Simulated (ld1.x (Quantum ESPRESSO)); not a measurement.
## protactinium: PAW pseudisation with revPBE, scalar-relativistic reference atom.

The input file (ld1.x (Quantum ESPRESSO) 7.5):

```
&input
   title='Pa', zed=91., rel=1, dft='REVPBE', iswitch=3,
   config='[Rn] 5f2 6d1 7s0 7p0',
   nld=4, rlderiv=4.45, eminld=-6.0, emaxld=5.0, deld=0.02
 /
 &inputp
   pseudotype=3, lpaw=.true., tm=.true., lloc=-1, rcloc=1.60,
   nlcc=.true., new_core_ps=.true.,
   which_augfun='GAUSS', rmatch_augfun=2.05,
   file_pseudopw='Pa.UPF', file_wfcaegen='ae.wfc', file_wfcncgen='nc.wfc', file_beta='beta', file_chi='chi', file_wfcusgen='us.wfc'
 /
8
6S  1  0   2.00   0.00  2.05  2.70  0.0
7S  2  0   0.00   0.00  2.05  2.70  0.0
6P  2  1   6.00   0.00  2.35  2.75  0.0
7P  3  1   0.00   0.00  2.35  2.75  0.0
6D  3  2   1.00   0.00  3.10  4.10  0.0
6D  3  2   0.00   0.60  3.10  4.10  0.0
5F  4  3   2.00   0.00  1.90  2.05  0.0
5F  4  3   0.00   1.10  1.90  2.05  0.0
 &test
   configts(1)='5f2 6s2 6p6 6d1 7s0 7p0'
 /
```

Command:

```bash
ld1.x < Pa.in > Pa.out
```

Output (shortened: banner, matrices, multipoles, cross overlaps and the repeated all-electron block are left out):

```
Program LD1 v.7.5
     --------------------------- All-electron run ----------------------------

     Pa
     scalar relativistic calculation

     atomic number is 91.00
     dft =REVPBE   lsd =0 sic =0 latt =0  beta=0.20 tr2=1.0E-14
     Exchange-correlation= REVPBE
                           (   1   4   4   4   0   0   0)
     mesh =1291 r(mesh) = 100.90107 a.u. xmin = -7.00 dx = 0.01250
     1 Ry =  13.60569312 eV, c = 137.03599908

     n l     nl                  e(Ry)          e(Ha)          e(eV)
     1 0     1S 1( 2.00)     -8310.4925     -4155.2463   -113070.0111
     2 0     2S 1( 2.00)     -1548.0962      -774.0481    -21062.9214
     2 1     2P 1( 6.00)     -1290.1316      -645.0658    -17553.1346
     3 0     3S 1( 2.00)      -390.0479      -195.0239     -5306.8716
     3 1     3P 1( 6.00)      -318.2734      -159.1367     -4330.3305
     4 0     4S 1( 2.00)       -99.3477       -49.6739     -1351.6949
     4 1     4P 1( 6.00)       -75.9053       -37.9526     -1032.7441
     3 2     3D 1(10.00)      -255.1909      -127.5954     -3472.0486
     5 0     5S 1( 2.00)       -22.5949       -11.2974      -307.4190
     5 1     5P 1( 6.00)       -15.4126        -7.7063      -209.6993
     4 2     4D 1(10.00)       -52.0241       -26.0120      -707.8238
     6 0     6S 1( 2.00)        -4.2976        -2.1488       -58.4724
     5 2     5D 1(10.00)        -7.7826        -3.8913      -105.8883
     4 3     4F 1(14.00)       -26.5805       -13.2903      -361.6467
     6 1     6P 1( 6.00)        -2.5837        -1.2919       -35.1534
     5 3     5F 1( 2.00)        -1.1036        -0.5518       -15.0152
     6 2     6D 1( 1.00)        -1.0221        -0.5111       -13.9068
     7 0     7S 1( 0.00)        -1.0655        -0.5328       -14.4973
     7 1     7P 1( 0.00)        -0.7324        -0.3662        -9.9654

     final scf error:  9.2E-16 reached in  31 iterations

     Etot =  -54411.519654 Ry,  -27205.759827 Ha, -740306.438767 eV

     Ekin =   63787.956471 Ry,   31893.978236 Ha,  867879.360692 eV
     Encl = -137481.341865 Ry,  -68740.670932 Ha,-1870528.947549 eV
     Eh   =   20207.665793 Ry,   10103.832896 Ha,  274939.299510 eV
     Exc  =    -925.800053 Ry,    -462.900027 Ha,  -12596.151421 eV

     normalization and overlap integrals

     s(1S/1S) =  1.000000  <r> =   0.0139  <r2> =    0.0003  r(max) =   0.0082
     s(2S/2S) =  1.000000  <r> =   0.0582  <r2> =    0.0040  r(max) =   0.0492
     s(2P/2P) =  1.000000  <r> =   0.0541  <r2> =    0.0036  r(max) =   0.0419
     s(3S/3S) =  1.000000  <r> =   0.1502  <r2> =    0.0258  r(max) =   0.1390
     s(3P/3P) =  1.000000  <r> =   0.1543  <r2> =    0.0276  r(max) =   0.1407
     s(4S/4S) =  1.000000  <r> =   0.3258  <r2> =    0.1197  r(max) =   0.3093
     s(4P/4P) =  1.000000  <r> =   0.3506  <r2> =    0.1395  r(max) =   0.3293
     s(3D/3D) =  1.000000  <r> =   0.1403  <r2> =    0.0230  r(max) =   0.1152
     s(5S/5S) =  1.000000  <r> =   0.6819  <r2> =    0.5195  r(max) =   0.6467
     s(5P/5P) =  1.000000  <r> =   0.7680  <r2> =    0.6617  r(max) =   0.7147
     s(4D/4D) =  1.000000  <r> =   0.3642  <r2> =    0.1526  r(max) =   0.3334
     s(6S/6S) =  1.000000  <r> =   1.5088  <r2> =    2.5404  r(max) =   1.3863
     s(5D/5D) =  1.000000  <r> =   0.9066  <r2> =    0.9337  r(max) =   0.8201
     s(4F/4F) =  1.000000  <r> =   0.3622  <r2> =    0.1539  r(max) =   0.2906
     s(6P/6P) =  1.000000  <r> =   1.8477  <r2> =    3.8293  r(max) =   1.6514
     s(5F/5F) =  1.000000  <r> =   1.5387  <r2> =    2.9279  r(max) =   1.1070
     s(6D/6D) =  1.000000  <r> =   2.8033  <r2> =    9.0007  r(max) =   2.3144
     s(7S/7S) =  1.000000  <r> =   3.6176  <r2> =   14.5783  r(max) =   3.2843
     s(7P/7P) =  1.000000  <r> =   4.6221  <r2> =   23.7188  r(max) =   4.2171

     ------------------------ End of All-electron run ------------------------

     --------------------- Generating PAW atomic setup --------------------

      Generating local potential from pseudized AE potential:
      Matching radius rcloc =   1.6000

      Local pseudo, rcloc= 1.591 Estimated cut-off energy=     9.57 Ry

      Computing core charge for nlcc:

       r > 1.18 : true rho core
      Core charge pseudized with two Bessel functions
      Integrated core pseudo-charge :  26.85
      Wfc-us  6S rcutus= 2.689  Estimated cut-off energy=     7.98 Ry
      Wfc-us  7S rcutus= 2.689  Estimated cut-off energy=    16.26 Ry
      Wfc-us  6P rcutus= 2.757  Estimated cut-off energy=    11.26 Ry
      Wfc-us  7P rcutus= 2.757  Estimated cut-off energy=    20.66 Ry
      Wfc-us  6D rcutus= 4.113  Estimated cut-off energy=     7.09 Ry
      Wfc-us  6D rcutus= 4.113  Estimated cut-off energy=     6.79 Ry
      Wfc-us  5F rcutus= 2.042  Estimated cut-off energy=    38.02 Ry
      Wfc-us  5F rcutus= 2.042  Estimated cut-off energy=    64.97 Ry

     Required augmentation: GAUSS   radius:    2.050000
     Message from routine us2paw:
     GAUSS augmentation functions are ususally harder than BESSEL; use BESSEL instead unless you have discontinuity in local potential

     Estimated PAW energy = -995.337470 Ryd

     ------------------- End of pseudopotential generation -------------------

     Computing logarithmic derivative in   4.46117
     Computing logarithmic derivative in   4.46117
     Computing the partial wave expansion
     R is outside the sphere for l=    0 j= 0.00
     R is outside the sphere for l=    0 j= 0.00
     R is outside the sphere for l=    1 j= 0.00
     R is outside the sphere for l=    1 j= 0.00
     R is outside the sphere for l=    2 j= 0.00
     R is outside the sphere for l=    2 j= 0.00
     R is outside the sphere for l=    3 j= 0.00
     R is outside the sphere for l=    3 j= 0.00

     ---------------------- Testing the pseudopotential ----------------------

     Pa
     scalar relativistic calculation

     atomic number is 91.00   valence charge is 13.00
     dft = SLA  PW   REVX PBC   lsd =0 sic =0 latt =0  beta=0.20 tr2=1.0E-14
     mesh =1291 r(mesh) = 100.90107 xmin = -7.00 dx = 0.01250

     n l     nl             e AE (Ry)        e PS (Ry)    De AE-PS (Ry)
     4 3     5F   1( 2.00)       -1.10360       -1.10360        0.00000
     1 0     6S   1( 2.00)       -4.29764       -4.29764       -0.00000
     2 1     6P   1( 6.00)       -2.58373       -2.58373       -0.00000
     3 2     6D   1( 1.00)       -1.02213       -1.02213       -0.00000
     2 0     7S   1( 0.00)       -1.06553       -1.06553        0.00000
     3 1     7P   1( 0.00)       -0.73245       -0.73244       -0.00000

     eps = 2.0E-15  iter =  4

     Etot =  -54411.519654 Ry,  -27205.759827 Ha, -740306.438767 eV
     Etotps =  -995.337469 Ry,    -497.668734 Ha,  -13542.256156 eV

     Ekin =     175.757480 Ry,      87.878740 Ha,    2391.302331 eV
     Encl =    -305.602940 Ry,    -152.801470 Ha,   -4157.939823 eV
     Ehrt =      60.308046 Ry,      30.154023 Ha,     820.532761 eV
     Ecxc =    -925.800054 Ry,    -462.900027 Ha,  -12596.151425 eV
     (Ecc =     -74.159047 Ry,     -37.079524 Ha,   -1008.985238 eV)

     ---------------------- End of pseudopotential test ----------------------
```

Note: ghost state, extra bound levels that the all-electron valence spectrum of the same l lacks: s at -82.4 eV (p not tested). A true bound ghost makes a file unfit for plane-wave use. Its overlap operator is not positive definite in a basis up to 400 Ry (lowest eigenvalue p -0.07), so the file is unfit for use: the generalised eigenproblem breaks down once the basis is large enough, and its test numbers describe a broken file.

Generation and configuration tests took about 2.4 s on one core of a shared server CPU.

Transferability test of the new file with ld1.x, input:

```
&input
   title='Pa', zed=91., rel=1, dft='REVPBE', iswitch=2,
   config='[Rn] 5f2 6d1 7s0 7p0'
 /
 &test
   file_pseudo='Pa.UPF', nconf=8,
   configts(1)='5f2 6s2 6p6 6d1 7s0 7p0',
   configts(2)='5f2 6s2 6p6 6d1 7s2 7p0',
   configts(3)='5f2 6s2 6p6 6d1 7s1 7p0',
   configts(4)='5f2 6s2 6p6 6d0 7s0 7p0',
   configts(5)='5f2 6s2 6p5 6d1 7s2 7p0',
   configts(6)='5f3 6s2 6p6 6d0 7s2 7p0',
   configts(7)='5f1 6s2 6p6 6d1 7s2 7p0',
   configts(8)='5f2 6s2 6p6 6d1 7s0 7p2'
 /
```

```bash
ld1.x < Pa.test.in > Pa.test.out
```

Pseudopotential blocks of its output, shortened (energy terms left out):

```
     ---------------------- Testing the pseudopotential ----------------------

     n l     nl             e AE (Ry)        e PS (Ry)    De AE-PS (Ry)
     4 3     5F   1( 2.00)       -1.10360       -1.10360        0.00000
     1 0     6S   1( 2.00)       -4.29764       -4.29764       -0.00000
     2 1     6P   1( 6.00)       -2.58373       -2.58373       -0.00000
     3 2     6D   1( 1.00)       -1.02213       -1.02213       -0.00000
     2 0     7S   1( 0.00)       -1.06553       -1.06553        0.00000
     3 1     7P   1( 0.00)       -0.73245       -0.73244       -0.00000

     eps = 1.9E-15  iter =  4

     Etot =  -54411.519654 Ry,  -27205.759827 Ha, -740306.438768 eV
     Etotps =  -995.337469 Ry,    -497.668734 Ha,  -13542.256156 eV

     ---------------------- End of pseudopotential test ----------------------

          ---------------------- Testing the pseudopotential ----------------------

     n l     nl             e AE (Ry)        e PS (Ry)    De AE-PS (Ry)
     4 3     5F   1( 2.00)       -0.17078       -0.16866       -0.00212
     1 0     6S   1( 2.00)       -3.35459       -3.35369       -0.00090
     2 1     6P   1( 6.00)       -1.64480       -1.64803        0.00323
     3 2     6D   1( 1.00)       -0.17078       -0.17458        0.00380
     2 0     7S   1( 2.00)       -0.30211       -0.30151       -0.00060
     3 1     7P   1( 0.00)       -0.08408       -0.08480        0.00072

     eps = 1.8E-15  iter = 26

     Etot =  -54412.857735 Ry,  -27206.428868 Ha, -740324.644291 eV
     Etotps =  -996.675844 Ry,    -498.337922 Ha,  -13560.465677 eV
     dEtot_ae =      -1.338081 Ry
     dEtot_ps =      -1.338375 Ry,   Delta E=       0.000294 Ry

     ---------------------- End of pseudopotential test ----------------------

          ---------------------- Testing the pseudopotential ----------------------

     n l     nl             e AE (Ry)        e PS (Ry)    De AE-PS (Ry)
     4 3     5F   1( 2.00)       -0.60359       -0.60353       -0.00006
     1 0     6S   1( 2.00)       -3.79134       -3.79203        0.00069
     2 1     6P   1( 6.00)       -2.08169       -2.08350        0.00182
     3 2     6D   1( 1.00)       -0.56899       -0.57090        0.00191
     2 0     7S   1( 1.00)       -0.66267       -0.66255       -0.00012
     3 1     7P   1( 0.00)       -0.38433       -0.38498        0.00064

     eps = 6.6E-15  iter = 26

     Etot =  -54412.379074 Ry,  -27206.189537 Ha, -740318.131777 eV
     Etotps =  -996.197279 Ry,    -498.098640 Ha,  -13553.954473 eV
     dEtot_ae =      -0.859420 Ry
     dEtot_ps =      -0.859810 Ry,   Delta E=       0.000390 Ry

     ---------------------- End of pseudopotential test ----------------------

          ---------------------- Testing the pseudopotential ----------------------

     n l     nl             e AE (Ry)        e PS (Ry)    De AE-PS (Ry)
     4 3     5F   1( 2.00)       -1.77982       -1.78173        0.00191
     1 0     6S   1( 2.00)       -4.98622       -4.98427       -0.00195
     2 1     6P   1( 6.00)       -3.24986       -3.25632        0.00646  !
     3 2     6D   1( 0.00)       -1.60552       -1.61007        0.00455
     2 0     7S   1( 0.00)       -1.57109       -1.56802       -0.00307
     3 1     7P   1( 0.00)       -1.16219       -1.16908        0.00689  !

     eps = 8.8E-15  iter = 19

     Etot =  -54410.211089 Ry,  -27205.105545 Ha, -740288.634840 eV
     Etotps =  -994.026781 Ry,    -497.013391 Ha,  -13524.423340 eV
     dEtot_ae =       1.308565 Ry
     dEtot_ps =       1.310688 Ry,   Delta E=      -0.002123 Ry

     ---------------------- End of pseudopotential test ----------------------

          ---------------------- Testing the pseudopotential ----------------------

     n l     nl             e AE (Ry)        e PS (Ry)    De AE-PS (Ry)
     4 3     5F   1( 2.00)       -0.84902       -0.83488       -0.01414  !
     1 0     6S   1( 2.00)       -4.04296       -4.03569       -0.00727  !
     2 1     6P   1( 5.00)       -2.29538       -2.29615        0.00076
     3 2     6D   1( 1.00)       -0.70070       -0.71172        0.01102  !
     2 0     7S   1( 2.00)       -0.75215       -0.74902       -0.00313
     3 1     7P   1( 0.00)       -0.43469       -0.43781        0.00312

     eps = 6.6E-15  iter = 26

     Etot =  -54410.900007 Ry,  -27205.450003 Ha, -740298.008035 eV
     Etotps =  -994.713991 Ry,    -497.356996 Ha,  -13533.773307 eV
     dEtot_ae =       0.619647 Ry
     dEtot_ps =       0.623478 Ry,   Delta E=      -0.003830 Ry

     ---------------------- End of pseudopotential test ----------------------
```

The test run then stopped with an error in new_paw_hamiltonian: “negative rho”.
